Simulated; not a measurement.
Reactions of CH₇GeNS (`[CH3][GeH]([NH2])[SH]`).

Gas-phase electronic energies from the program, PBE0-D4/def2-TZVP geometries. CCSD(T)/CBS is the MP2 limit (def2-TZVPP, def2-QZVPP) plus CCSD(T) − MP2 in def2-TZVPP, frozen cores. This one scheme is used for every species, atoms too. Open shells (•) are unrestricted, without spin–orbit coupling. Spin–orbit coupling would lower the free atoms: a little for C, S; clearly for Ge. def2 core potentials past Kr. For Ge, Te outer-core shells are correlated without core-valence functions, so the limit isn't a true one: a few kJ/mol of doubt a bond, and 10 to 20 or more in all where bonds break to atoms. Scalar relativity is left out up to krypton. Each species was taken in one conformer, which may not be the lowest.

| reaction | CCSD/CBS(def2) (kcal/mol) | CCSD(T)/CBS(def2) (kcal/mol) |
| --- | --- | --- |
| `[CH3][GeH]([NH2])[SH]` + HCl → `[CH3][GeH]([NH2])[Cl]` + H₂S | -10.1 | -9.8 |
| `[CH3][GeH]([NH2])[SH]` + `C#C` → `C#[C][GeH]([NH2])[SH]` + CH₄ | -7.2 | -7.5 |
| `[CH3][GeH]([NH2])[SH]` + CH₃OH → `C[O][GeH]([CH3])[SH]` + NH₃ | -7.6 | -8.1 |
| `[CH3][GeH]([NH2])[SH]` + H₂Te → `[NH2][GeH]([SH])[TeH]` + CH₄ | -19.7 | -20.2 |
| `[CH3][GeH]([NH2])[SH]` → `[NH2][GeH]` + CH₃SH | 43.8 | 44.4 |
| `[CH3][GeH]([NH2])[SH]` → CH₃NH₂ + `[SH][GeH]` | 43.9 | 44.6 |
| `[CH3][GeH]([NH2])[SH]` → `NC[S][GeH3]` | 30.7 | 30.4 |
| `[CH3][GeH]([NH2])[SH]` + H₂O → `[CH3][GeH]([NH2])[OH]` + H₂S | 2.8 | 3.2 |
| `[CH3][GeH]([NH2])[SH]` → C• + Ge• + 7 H• + N• + S• | 855.8 | 868.1 |
| `[CH3][GeH]([NH2])[SH]` → `[CH3][GeH]` + `NS` | 77.7 | 78.9 |

Largest T1 diagnostic: 0.015, for `[NH2][GeH]`.

Wall-clock times of runs on species here (2 to 13 atoms): PBE0-D4/def2-TZVPP single point (21 runs), 0.2 to 3.6 s each on 2 to 4 threads, plus one NVIDIA H100 GPU for one of the runs; MP2/def2-QZVPP single point (8 runs), 4.9 to 26 s each on 2 to 4 threads, plus one NVIDIA H100 GPU for one of the runs. They ran on various AMD EPYC, Arm Neoverse and Intel Xeon processors (where recorded). Some hosts and some GPUs were shared, and the program was a development build.
